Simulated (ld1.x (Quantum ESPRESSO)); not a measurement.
Pseudopotential generation for Ce: PAW, PW91, scalar-relativistic.

```json
{
 "Element": "Ce (Z = 58)",
 "Generator": "ld1.x (Quantum ESPRESSO) 7.5",
 "Type": "PAW",
 "Functional": "PW91",
 "Relativity": "scalar-relativistic",
 "Frozen core": "[Kr] 4d10",
 "Valence charge": "12",
 "Reference configuration": "4f1 5s2 5p6 5d1 6s2 6p0",
 "Partial waves": "5s (bound): rcut 2.50, rcutus 2.70 bohr; 6s (bound): rcut 2.50, rcutus 2.70 bohr; 5p (bound): rcut 3.00, rcutus 3.30 bohr; 6p (bound, empty): rcut 3.00, rcutus 3.30 bohr; 5d (bound): rcut 2.15, rcutus 2.55 bohr; 5d channel at 0.45 Ry: rcut 2.15, rcutus 2.55 bohr; 4f (bound): rcut 1.75, rcutus 1.90 bohr; 4f channel at 1.1 Ry: rcut 1.75, rcutus 1.90 bohr",
 "Local potential": "all-electron potential smoothed inside 2.95 bohr (lloc = -1)",
 "Core correction": "Bessel-smoothed model core inside 1.55 bohr",
 "Augmentation charge": "BESSEL, radius 1.95 bohr"
}
```

**Question.** Is the overlap operator S = 1 + Σ q|β⟩⟨β| positive definite (Bessel basis up to 400 Ry)?

**Answer.** No: its lowest eigenvalue is -21.185, in the p channel, so the generalised eigenproblem breaks down once the basis is large enough.

Its largest configuration-test error is -6.5 meV (4f1 5s2 5p6 5d1 6s0 6p0). Test run stopped at test 3 of 7 (negative rho).

The ghost test of this file was not conclusive. Its overlap operator is not positive definite in a basis up to 400 Ry (lowest eigenvalue p -21.19), so the file is unfit for use: the generalised eigenproblem breaks down once the basis is large enough, and its test numbers describe a broken file.

Timing: the run behind this took 3.4 s on one thread (processor not recorded).
